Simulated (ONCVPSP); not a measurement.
# Logarithmic derivatives: scandium (Sc), ONCV

- Element: scandium (Sc)
- Generator: ONCVPSP 4.0.1
- Type: optimised norm-conserving Vanderbilt (ONCV)
- Functional: PBE
- Relativity: scalar-relativistic
- Frozen core: [Ne]
- Valence charge: 11
- Reference configuration: 3s2 3p6 3d2 4s1
- Partial waves: 3s+4s: rc 1.85 bohr, ncon 4, nbas 7, qcut 6 1/bohr, 2 projectors; 3p: rc 1.40 bohr, ncon 4, nbas 8, qcut 9.4 1/bohr, 2 projectors, debl 2.6 Ha; 3d: rc 1.40 bohr, ncon 5, nbas 8, qcut 10.7 1/bohr, local
- Local potential: the d channel
- Core correction: Teter function, fcfact 5.25, rcfact 1.8

The phase is arctan(r·R′/R) of the radial function R(r), unwrapped; energies in Ha, scanned from -3 to 5 Ha. A pole is an energy at which the radial function vanishes at the test radius. The pseudo phase is shifted by a multiple of π to meet the all-electron one at the reference energy, and phase errors are pseudo minus all-electron; the curves can meet again beyond the range given. Levels narrower than the energy grid can be missing from the lists of poles.

```csv
channel,radius (bohr),reference energy (Ha),"poles, all-electron","poles, pseudo",unbroken range about the reference energy with phases within 0.05 rad,phase error 1 Ha above the reference energy (rad)
s,1.88,-0.13,"-1.65, 4.65","-1.65, 4.04",below 4.1,-0.004
p,1.42,-1.14,0.38,0.38,below 4.4,+0.000
d,1.42,-0.05,1.55,1.62,below 2.8,+0.006
```

Note: no bound ghost flagged; GHOST(+) flagged for s at 127.6 eV.

Phases in the p channel:

```json
{"E (Ha)": "-2.98", "all-electron": "0.797", "pseudo": "0.799"}
{"E (Ha)": "-2.76", "all-electron": "0.668", "pseudo": "0.670"}
{"E (Ha)": "-2.54", "all-electron": "0.489", "pseudo": "0.490"}
{"E (Ha)": "-2.32", "all-electron": "0.242", "pseudo": "0.243"}
{"E (Ha)": "-2.10", "all-electron": "-0.074", "pseudo": "-0.073"}
{"E (Ha)": "-1.88", "all-electron": "-0.414", "pseudo": "-0.414"}
{"E (Ha)": "-1.66", "all-electron": "-0.713", "pseudo": "-0.713"}
{"E (Ha)": "-1.44", "all-electron": "-0.940", "pseudo": "-0.940"}
{"E (Ha)": "-1.22", "all-electron": "-1.105", "pseudo": "-1.105"}
{"E (Ha)": "-1.00", "all-electron": "-1.225", "pseudo": "-1.225"}
{"E (Ha)": "-0.78", "all-electron": "-1.314", "pseudo": "-1.314"}
{"E (Ha)": "-0.56", "all-electron": "-1.384", "pseudo": "-1.384"}
{"E (Ha)": "-0.34", "all-electron": "-1.440", "pseudo": "-1.440"}
{"E (Ha)": "-0.12", "all-electron": "-1.487", "pseudo": "-1.487"}
{"E (Ha)": "0.10", "all-electron": "-1.527", "pseudo": "-1.526"}
{"E (Ha)": "0.32", "all-electron": "-1.562", "pseudo": "-1.562"}
{"E (Ha)": "0.54", "all-electron": "-1.593", "pseudo": "-1.593"}
{"E (Ha)": "0.76", "all-electron": "-1.623", "pseudo": "-1.623"}
{"E (Ha)": "0.98", "all-electron": "-1.651", "pseudo": "-1.651"}
{"E (Ha)": "1.20", "all-electron": "-1.678", "pseudo": "-1.678"}
{"E (Ha)": "1.42", "all-electron": "-1.705", "pseudo": "-1.705"}
{"E (Ha)": "1.64", "all-electron": "-1.732", "pseudo": "-1.732"}
{"E (Ha)": "1.86", "all-electron": "-1.761", "pseudo": "-1.761"}
{"E (Ha)": "2.08", "all-electron": "-1.792", "pseudo": "-1.792"}
{"E (Ha)": "2.30", "all-electron": "-1.826", "pseudo": "-1.826"}
{"E (Ha)": "2.52", "all-electron": "-1.864", "pseudo": "-1.864"}
{"E (Ha)": "2.74", "all-electron": "-1.908", "pseudo": "-1.907"}
{"E (Ha)": "2.96", "all-electron": "-1.959", "pseudo": "-1.958"}
{"E (Ha)": "3.18", "all-electron": "-2.022", "pseudo": "-2.019"}
{"E (Ha)": "3.40", "all-electron": "-2.099", "pseudo": "-2.095"}
{"E (Ha)": "3.62", "all-electron": "-2.199", "pseudo": "-2.191"}
{"E (Ha)": "3.84", "all-electron": "-2.330", "pseudo": "-2.316"}
{"E (Ha)": "4.06", "all-electron": "-2.505", "pseudo": "-2.481"}
{"E (Ha)": "4.28", "all-electron": "-2.735", "pseudo": "-2.697"}
{"E (Ha)": "4.50", "all-electron": "-3.018", "pseudo": "-2.963"}
{"E (Ha)": "4.72", "all-electron": "-3.322", "pseudo": "-3.256"}
{"E (Ha)": "4.94", "all-electron": "-3.599", "pseudo": "-3.531"}
```

Run time: the ONCVPSP run behind this took 2.1 s of wall time on one thread (processor not recorded).
